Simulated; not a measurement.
Consider the formal exchange of groups at a C–S bond: `BCSBO` + `[CH3][ZnH]` → `BC[CH2][ZnH]` + `OBS`.

Isolated molecules relaxed with PBE0-D4/def2-TZVP; ΔE leaves out vibrations. CCSD(T)/CBS adds triple-zeta CCSD(T) − MP2 to the extrapolated MP2 energy (def2 sets, frozen cores). DFT in def2-TZVPP. B3LYP here is the variant with VWN-RPA as its local correlation; programs differ in this. Scalar relativity is left out up to krypton. Each species was taken in one conformer, which may not be the lowest. Close contacts that the SMILES don't draw, and that count in the energies: S···B 2.14 Å in `BCSBO`.

`BCSBO`:

Z-matrix (Å, degrees):
```
B
S 1 2.144
C 1 1.549 2 57.4
H 1 1.194 2 107.0 3 114.8
H 1 1.199 2 109.2 3 -113.9
B 2 1.836 1 98.1 3 101.4
H 3 1.088 1 123.3 2 -106.9
H 3 1.087 1 119.5 2 102.4
O 6 1.340 2 125.1 1 -35.3
H 6 1.193 2 115.2 1 145.5
H 9 0.965 6 114.3 2 9.5
```

`[CH3][ZnH]`:

```xyz
6

C     0.295    0.603   -0.226
Zn   -0.514   -1.050    0.394
H    -0.466    1.305   -0.577
H     0.856    1.090    0.575
H     0.985    0.416   -1.053
H    -1.157   -2.365    0.887
```

`BC[CH2][ZnH]`:

Cartesian coordinates in Å:
```
B -1.534 0.312 0.272
C -0.495 -0.120 -0.783
C 0.988 0.140 -0.511
Zn 1.565 -0.305 1.308
H -2.690 0.461 -0.004
H -1.211 0.419 1.429
H -0.703 -1.214 -0.746
H -0.792 0.151 -1.804
H 1.621 -0.384 -1.235
H 1.200 1.206 -0.657
H 2.049 -0.667 2.731
```

`OBS`:

Z-matrix (Å, degrees):
```
B
S 1 1.813
O 1 1.351 2 121.4
H 1 1.193 2 120.6 3 -180.0
H 2 1.340 1 96.0 3 180.0
H 3 0.961 1 115.3 2 0.0
```

```json
{"level": "PBE-D4", "ΔE (kJ/mol)": "51.4", "difference from CCSD(T)/CBS": "12.2"}
{"level": "ωB97X-V", "ΔE (kJ/mol)": "33.9", "difference from CCSD(T)/CBS": "-5.3"}
{"level": "ωB97M-V", "ΔE (kJ/mol)": "39.3", "difference from CCSD(T)/CBS": "0.1"}
{"level": "PBE", "ΔE (kJ/mol)": "48.6", "difference from CCSD(T)/CBS": "9.4"}
{"level": "r2SCAN", "ΔE (kJ/mol)": "45.6", "difference from CCSD(T)/CBS": "6.4"}
{"level": "B3LYP", "ΔE (kJ/mol)": "30.7", "difference from CCSD(T)/CBS": "-8.5"}
{"level": "HF/def2-TZVPP", "ΔE (kJ/mol)": "2.4", "difference from CCSD(T)/CBS": "-36.8"}
{"level": "SCS-MP2/def2-TZVPP", "ΔE (kJ/mol)": "35.8", "difference from CCSD(T)/CBS": "-3.4"}
{"level": "HF/def2-QZVPP", "ΔE (kJ/mol)": "2.5", "difference from CCSD(T)/CBS": "-36.7"}
{"level": "CCSD/CBS(def2)", "ΔE (kJ/mol)": "31.2", "difference from CCSD(T)/CBS": "-8.0"}
{"level": "CCSD(T)/CBS", "ΔE (kJ/mol)": "39.2", "difference from CCSD(T)/CBS": "0"}
```

Largest T1 diagnostic among the species: 0.014.

The D4 term adds +4.6 kJ/mol with B3LYP and +2.3 kJ/mol with PBE0; it sums over pairs of atoms, weighted by their polarisabilities, and B3LYP, whose exchange is more repulsive, gets the larger term. From PBE to PBE0 (25 % exact exchange), in def2-TZVPP and without D4, ΔE moves by −5.9 kJ/mol. In def2-TZVPP, CCSD(T) changes the Hartree–Fock value by +34.8 kJ/mol (the triples alone add +7.9 kJ/mol) and MP2 changes it by +43.1 kJ/mol.

CCSD(T)/CBS has its own doubt, a few kJ/mol, so smaller differences from it don't rank the levels.

Wall-clock times of runs on species here (6 to 11 atoms): PBE-D4/def2-TZVPP single point (4 runs), 0.85 to 2.2 s each; B97M-V/def2-TZVPP single point (2 runs), 2.1 to 3.1 s each; wB97X-V/def2-TZVPP single point (4 runs), 2.2 to 6 s each; MP2/def2-QZVPP single point (2 runs), 4.2 to 16 s each; PBE0-D4/def2-TZVP relaxation (4 runs), 3.7 to 39 s each; CCSD(T)/def2-TZVPP single point (2 runs), 6 to 90 s each. They ran on 2 to 4 threads of AMD EPYC 7B13 or Arm Neoverse V2 (where recorded). Some hosts were shared with other jobs. The program was a development build.
